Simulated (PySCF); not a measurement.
A table of computed properties in which two entries of one column were swapped by mistake.

```
no.     species (SMILES)  level of the electronic properties  HOMO energy  dipole moment  smallest rotational constant  HOMO–LUMO gap
  1       C[C@H](S)CCOCF                       PBE0/pcSseg-1     -6.89 eV         2.57 D                     1.814 GHz        7.47 eV
  2    C=C(/C=C/F)OC(F)F                       PBE0/pcSseg-1     -7.11 eV         2.08 D                     0.670 GHz        6.02 eV
  3    C=C/C=C\CC(F)(F)F                 CAM-B3LYP/def2-SVPD     -8.30 eV         2.59 D                     0.718 GHz        8.21 eV
  4           C=Cn1nccn1                 CAM-B3LYP/def2-SVPD     -8.37 eV         0.36 D                     0.582 GHz        8.25 eV
  5  CC(=O)/C(F)=C/C(F)F                 CAM-B3LYP/def2-SVPD     -9.76 eV         3.15 D                     0.733 GHz        8.38 eV
  6      C=CC(OCF)=C(F)F                 CAM-B3LYP/def2-SVPD     -8.12 eV         1.94 D                     0.896 GHz        8.27 eV
```

Geometries and rotational constants: GFN2-xTB. Species are written as SMILES; each is one conformer at its optimised geometry, gas phase, non-relativistic unless stated; the electronic structure was computed with PySCF and density fitting.

Dipoles, sizes and rotational constants follow the conformer. The torsions of the flexible species, by atom-mapped SMILES:
- `[CH2:1]=[C:2](/[CH:3]=[CH:4]/[F:5])[O:6][CH:7]([F:8])[F:9]`: C1–C2–C3–C4 -179°, C1–C2–O6–C7 -15°, C2–O6–C7–F8 79°
- `[CH2:1]=[CH:2]/[CH:3]=[CH:4]\[CH2:5][C:6]([F:7])([F:8])[F:9]`: C1–C2–C3–C4 178°, C3–C4–C5–C6 118°, C4–C5–C6–F7 180°
- `[CH2:1]=[CH:2][n:3]1[n:4][cH:5][cH:6][n:7]1`: C1–C2–N3–N4 180°
- `[CH3:1][C:2](=[O:3])/[C:4]([F:5])=[CH:6]/[CH:7]([F:8])[F:9]`: C1–C2–C4–F5 0°, C4–C6–C7–F8 120°
- `[CH2:1]=[CH:2][C:3]([O:4][CH2:5][F:6])=[C:7]([F:8])[F:9]`: C1–C2–C3–O4 1°, C2–C3–O4–C5 -172°, C3–O4–C5–F6 65°

The conformers of `C[C@H](S)CCOCF` aren't listed.

Task: Which two entries changed places?

Result: The smallest rotational constant of rows 1 and 4. The true values are 0.582 GHz for `C[C@H](S)CCOCF` (19 atoms, 74 electrons) and 1.814 GHz for `C=Cn1nccn1` (12 atoms, 50 electrons), the smallest and the largest in that column.

Task: Restore the column in rising order.

Result: row 1: 0.582 GHz, row 2: 0.670 GHz, row 3: 0.718 GHz, row 5: 0.733 GHz, row 6: 0.896 GHz, row 4: 1.814 GHz.

Task: Give the restored column in cm⁻¹.

Result: row 1: 0.0194 cm⁻¹, row 2: 0.0223 cm⁻¹, row 3: 0.0240 cm⁻¹, row 4: 0.0605 cm⁻¹, row 5: 0.0244 cm⁻¹, row 6: 0.0299 cm⁻¹.

Wall-clock times: PBE0/pcSseg-1 NMR shielding (2 runs, 14 to 19 atoms), 23 to 25 s each; TDDFT CAM-B3LYP/def2-SVPD (4 runs, 12 to 16 atoms), 73 s to 1.8 min each. They ran on one thread of Arm Neoverse N1 or Arm Neoverse V2 (where recorded). Each time covers all that its run computed. Some hosts were shared, so the times are rough.
